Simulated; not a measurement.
Program: an electronic-structure code. Geometries: PBE0-D4/def2-TZVP. ΔE: electronic, gas phase. CCSD(T)/CBS is the MP2 limit (def2-TZVPP, def2-QZVPP) plus CCSD(T) − MP2 in def2-TZVPP, frozen cores. This one scheme is used for every species. DFT in def2-TZVPP. B3LYP here is the variant with VWN-RPA as its local correlation; programs differ in this. Each species was taken in one conformer, which may not be the lowest.

Reaction (redistribution): `[CH3][AlH][O][SiH](F)F` + `O[SiH3]` → `[CH3][AlH2]` + `O[SiH2]O[SiH](F)F`

`[CH3][AlH][O][SiH](F)F`:

```xyz
11

C     1.924   -1.328    0.125
Al    0.979    0.343    0.390
O    -0.664    0.407   -0.047
Si   -2.167    0.829   -0.356
F    -2.214    1.790   -1.615
F    -2.774    1.648    0.858
H     1.894   -1.931    1.040
H     1.481   -1.930   -0.672
H     2.979   -1.164   -0.109
H     1.598    1.660    1.003
H    -3.036   -0.324   -0.617
```

`O[SiH3]`:

Cartesian coordinates in Å:
```
O -0.877 0.805 0.473
Si 0.366 -0.110 -0.103
H -1.758 0.429 0.451
H 0.512 -1.380 0.661
H 1.585 0.715 0.055
H 0.172 -0.459 -1.537
```

`[CH3][AlH2]`:

Z-matrix (Å, degrees):
```
C
Al 1 1.950
H 1 1.093 2 112.5
H 1 1.093 2 112.6 3 123.1
H 1 1.097 2 109.5 3 -118.4
H 2 1.590 1 120.6 3 29.8
H 2 1.590 1 120.6 3 -151.5
```

`O[SiH2]O[SiH](F)F`:

Cartesian coordinates in Å:
```
O 1.857 -0.943 1.103
Si 0.364 -1.224 0.502
O -0.138 0.020 -0.443
Si -0.897 1.407 -0.694
F -2.080 1.175 -1.716
F -1.546 1.928 0.651
H 2.612 -1.026 0.520
H 0.355 -2.424 -0.365
H -0.529 -1.344 1.671
H 0.003 2.431 -1.230
```

```csv
level,ΔE (kJ/mol),difference from CCSD(T)/CBS
PBE-D4,47.1,0.8
r2SCAN-D4,47.7,1.4
PBE0-D4,45.2,-1.1
B3LYP-D4,46.3,0.0
ωB97X-V,44.8,-1.5
ωB97M-V,44.7,-1.6
B2PLYP,48.5,2.2
PBE,48.8,2.5
r2SCAN,48.0,1.7
PBE0,46.6,0.3
B3LYP,48.9,2.6
HF/def2-TZVPP,41.5,-4.8
MP2/def2-TZVPP,48.3,2.0
SCS-MP2/def2-TZVPP,47.7,1.4
CCSD/def2-TZVPP,46.4,0.1
CCSD(T)/def2-TZVPP,46.9,0.6
HF/def2-QZVPP,41.1,-5.2
MP2/def2-QZVPP,47.8,1.5
SCS-MP2/def2-QZVPP,47.2,0.9
HF/CBS(def2),41.1,-5.2
MP2/CBS(def2),47.7,1.4
CCSD/CBS(def2),45.9,-0.4
CCSD(T)/CBS,46.3,0
```

Largest T1 diagnostic among the species: 0.012.

In def2-TZVPP, CCSD(T) changes the Hartree–Fock value by +5.4 kJ/mol (the triples alone add +0.4 kJ/mol) and MP2 changes it by +6.8 kJ/mol.

CCSD(T)/CBS has its own doubt, a few kJ/mol and more with outer-core shells, so smaller differences from it don't rank the levels.

Wall times of runs on species here (6 to 11 atoms): PBE-D4/def2-TZVPP single point (4 runs), 1.1 to 2.3 s each on 2 to 4 threads; B3LYP-D4/def2-TZVPP single point (4 runs), 1.2 to 5.5 s each on 2 to 4 threads; B97M-V/def2-TZVPP single point (2 runs), 3.5 to 4.2 s each on 2 threads; MP2/def2-QZVPP single point (3 runs), 4.3 to 22 s each on 2 to 4 threads; PBE0-D4/def2-TZVP vibrational analysis (2 runs), 22 to 36 s each on 2 threads; CCSD(T)/def2-QZVPP single point, 6.2 min on 2 threads. They ran on Intel Xeon Platinum 8488C or Intel Xeon at 2.8 GHz (where recorded). Some hosts were shared, so the times are rough. The program was a development build.
